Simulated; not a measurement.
Program: an electronic-structure code. Geometries: PBE0-D4/def2-TZVP. ΔE: electronic, gas phase. CBS: MP2 limit from def2 TZ/QZ plus the TZ coupled-cluster correction, frozen cores. This one scheme is used for every species. DFT in def2-TZVPP. HSE06 is defined as in plane-wave codes. For Br outer-core shells are correlated without core-valence functions, which leaves a few kJ/mol of doubt a bond. Scalar relativity is left out up to krypton.

Reaction (hydrogenolysis of the Al–Br bond): `[CH3][Al]([Cl])[Br]` + H₂ → `[CH3][AlH][Cl]` + HBr

| level | ΔE (kJ/mol) |
| --- | --- |
| HSE06-D4 | 146.8 |
| CAM-B3LYP | 135.9 |

(1) What does CCSD(T)/CBS give? (An estimate is asked.)

Largest T1 diagnostic among the species: 0.009.

Results:

(1) The calculation gave: +150.7 kJ/mol. The listed levels differ from it by -3.9, -14.8 kJ/mol.

The D4 term adds +7.7 kJ/mol with B3LYP and +4.3 kJ/mol with PBE0; it sums over pairs of atoms, weighted by their polarisabilities, and B3LYP, whose exchange is more repulsive, gets the larger term. In def2-TZVPP, CCSD(T) changes the Hartree–Fock value by +7.3 kJ/mol (the triples alone add +3.2 kJ/mol) and MP2 changes it by +18.4 kJ/mol. Leaving LDA and LC-ωPBE aside and taking each functional with its dispersion term where it has one, the values, not all of them listed here, spread over 18.6 kJ/mol, from B97M-V to r2SCAN-D4.

B3LYP here is the variant with VWN-RPA as its local correlation; programs differ in this.

CCSD(T)/CBS has its own doubt, a few kJ/mol and more with outer-core shells, so smaller differences from it don't rank the levels.

Wall times of runs on species here (2 to 7 atoms): LC-wPBE/def2-TZVPP single point, 0.55 s; r2SCAN-D4/def2-TZVPP single point (4 runs), 0.2 to 9.5 s each; HSE06-D4/def2-TZVPP single point, 6.5 s; PBE0-D4/def2-TZVP vibrational analysis (4 runs), 0.15 s to 3.4 min each. They ran on 2 threads of AMD EPYC 7R13 (where recorded). Some hosts were shared, so the times are rough. The program was a development build.
